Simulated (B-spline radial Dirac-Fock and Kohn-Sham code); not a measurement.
Core and valence levels of Fm³⁺

System: Fm³⁺, configuration [Rn] 5f10 7p1 (an excited configuration); nuclear rms radius 5.8852 fm (A = 257).

Calculated with a radial finite-basis atomic code, using Dirac-Fock ΔSCF + Breit + QED. No correlation. Energies are counted from the vacuum level.

All terms are in eV, carry their sign (relaxation lowers the binding energy) and add up to the binding energy; ⟨r⟩ is the mean radius of the orbital in the initial state.

```
subshell  −ε (Koopmans)  relaxation    Breit      QED  binding energy  ⟨r⟩ (bohr)
       K       143072.0     -113.82  -645.24  -346.17        141966.8       0.012
      L1        27845.5      -68.31   -83.85   -60.63         27632.7       0.049
      L2        26910.6      -74.85  -139.09    -7.47         26689.2       0.040
      L3        21058.8      -66.83   -68.80    -8.51         20914.7       0.051
      M1         7334.7      -39.55   -17.22   -14.19          7263.8       0.129
      M2         6906.5      -41.41   -28.88    -2.19          6834.1       0.121
      M3         5516.8      -36.98   -13.34    -2.38          5464.1       0.141
      M4         4855.9      -41.06   -12.35     0.91          4803.4       0.121
      M5         4590.7      -39.67    -8.20     0.28          4543.1       0.127
      N1         2035.0      -19.48    -4.17    -3.89          2007.5       0.279
      N2         1835.4      -19.76    -7.11    -0.51          1808.1       0.276
      N3         1453.8      -17.42    -2.79    -0.59          1433.0       0.314
      N4         1140.1      -17.91    -2.22     0.27          1120.2       0.308
      N5         1071.9      -17.25    -1.18     0.11          1053.6       0.318
      N6          658.4      -18.55    -0.21     0.27           639.9       0.302
      N7          639.7      -18.17     0.26     0.20           622.0       0.307
      O1          515.8       -8.37    -0.99    -1.03           505.4       0.571
      O2          431.3       -8.05    -1.66    -0.11           421.5       0.589
      O3          333.2       -6.69    -0.53    -0.12           325.9       0.666
      O4          206.9       -5.87    -0.31     0.08           200.8       0.729
      O5          191.9       -5.48    -0.09     0.04           186.4       0.756
    O6,7          51.86       -3.34     0.13     0.05           48.69       1.028
      P1          109.2       -1.77    -0.19    -0.22           107.0       1.242
      P2          80.45       -1.57    -0.29    -0.02           78.58       1.351
      P3          62.15       -1.07    -0.07    -0.01           61.01       1.572
    Q2,3          21.94       -0.01    -0.02     0.00           21.91       3.807
```

For the deepest level, K (1s), the Breit terms make up -0.455 % of the binding energy, QED -0.244 % and orbital relaxation -0.080 %.

Spin-orbit splittings: 2p 5774.5 eV, 3p 1369.9 eV, 3d 260.3 eV, 4p 375.0 eV, 4d 66.60 eV, 4f 17.90 eV, 5p 95.63 eV, 5d 14.43 eV.
